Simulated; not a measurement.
Input (CCSD(T)/aug-cc-pVDZ):

Input:
```yaml
crystal:
  periodic: [false, false, false]
  atoms:
    - {symbol: C, position_ang: [-1.80766745, -0.12541184, 0.05783242]}
    - {symbol: C, position_ang: [-0.64325662, -1.09471643, 0.03534137]}
    - {symbol: C, position_ang: [0.66971766, -0.81910144, -0.00925837]}
    - {symbol: C, position_ang: [1.11178125, 0.50812232, -0.04162774]}
    - {symbol: N, position_ang: [1.62036726, 1.56467281, -0.07225544]}
    - {symbol: H, position_ang: [-1.45419284, 0.90727546, 0.03235136]}
    - {symbol: H, position_ang: [-2.48054554, -0.27739282, -0.79844251]}
    - {symbol: H, position_ang: [-2.42606234, -0.25270018, 0.95808535]}
    - {symbol: H, position_ang: [-0.96521916, -2.14324777, 0.06006774]}
basis:
  gaussian:
    orbitals: aug-cc-pVDZ
total_charge: -1
magnetization: {spin_polarized: false}
correlation: {method: ccsd_t, electrons: outside_noble_gas}
output: {forces: true}
```

Output:

```
WARN dft: RAYON_NUM_THREADS=4 ignored (pool sized by the plan → 4); use --threads N
Functional definition: HF
integrals: 0.45 GiB planned
1522 factors; integrals over basis functions are off by at most 8.6e-4 eV
mean field: 0.64 GiB planned
mean field evaluation 1: about -5662.6129 eV, gradient 3.1e1 eV
mean field evaluation 2: about -5662.6227 eV, gradient 3.1e1 eV
mean field evaluation 4: about -5665.6265 eV, gradient 6.1e0 eV
mean field evaluation 8: about -5665.7567 eV, gradient 5.0e-1 eV
mean field evaluation 16: about -5665.6157 eV, gradient 6.1e0 eV
mean field -5665.75878777 eV, -208.2127950614 hartree, gradient 1.9e-6 eV, S^2 0.000000; 0 other end points of the search recorded, 0 dependent functions left out; unrestricted orbitals would lower it
5 core orbitals not correlated
reference -5665.75878777 eV, -208.2127950614 hartree; 13, 13 occupied and 133, 133 virtual orbitals, 1522 factors
densities: 2.59 GiB planned
second order -19.65631186 eV of doubles, -0.00000000 eV of singles
coupled cluster: 1.34 GiB planned
cycle   1  -19.66368997 eV  change   -7.4e-3 eV  update   1.2e-1
cycle   2  -20.27957076 eV  change   -6.2e-1 eV  update   4.0e-2
cycle   3  -20.44224451 eV  change   -1.6e-1 eV  update   2.1e-2
cycle   4  -20.43820741 eV  change    4.0e-3 eV  update   6.1e-3
cycle   5  -20.43846895 eV  change   -2.6e-4 eV  update   3.3e-3
cycle   6  -20.43930108 eV  change   -8.3e-4 eV  update   1.3e-3
cycle   7  -20.43882509 eV  change    4.8e-4 eV  update   7.6e-4
cycle   8  -20.43855251 eV  change    2.7e-4 eV  update   3.4e-4
cycle   9  -20.43860213 eV  change   -5.0e-5 eV  update   1.4e-4
cycle  10  -20.43864479 eV  change   -4.3e-5 eV  update   7.1e-5
cycle  11  -20.43855257 eV  change    9.2e-5 eV  update   2.9e-5
cycle  12  -20.43857863 eV  change   -2.6e-5 eV  update   1.6e-5
cycle  13  -20.43857458 eV  change    4.0e-6 eV  update   7.5e-6
cycle  14  -20.43857944 eV  change   -4.9e-6 eV  update   3.2e-6
coupled cluster: 1.35 GiB planned
perturbative correction -0.97484948 eV, -0.0358250575 hartree
the calculation of the forces begins
Total energy: -5687.17221668 eV, -208.9997240594 hartree
Atom 0 at    -1.807667    -0.125412     0.057832 Å, force    -0.104757     0.017891     0.002998 eV/Å
Atom 1 at    -0.643257    -1.094716     0.035341 Å, force    -1.091362    -0.204119     0.036721 eV/Å
Atom 2 at     0.669718    -0.819101    -0.009258 Å, force     1.220287    -1.160109    -0.021542 eV/Å
Atom 3 at     1.111781     0.508122    -0.041628 Å, force    -0.812837    -1.125653     0.041036 eV/Å
Atom 4 at     1.620367     1.564673    -0.072255 Å, force     1.191425     2.532343    -0.072554 eV/Å
Atom 5 at    -1.454193     0.907275     0.032351 Å, force     0.169689     0.494516    -0.012215 eV/Å
Atom 6 at    -2.480546    -0.277393    -0.798443 Å, force    -0.242466    -0.066164    -0.356188 eV/Å
Atom 7 at    -2.426062    -0.252700     0.958085 Å, force    -0.219872    -0.055924     0.372245 eV/Å
Atom 8 at    -0.965219    -2.143248     0.060068 Å, force    -0.110106    -0.432781     0.009499 eV/Å
Dipole moment:    -1.072842    -0.074348     0.034322 e Å
```
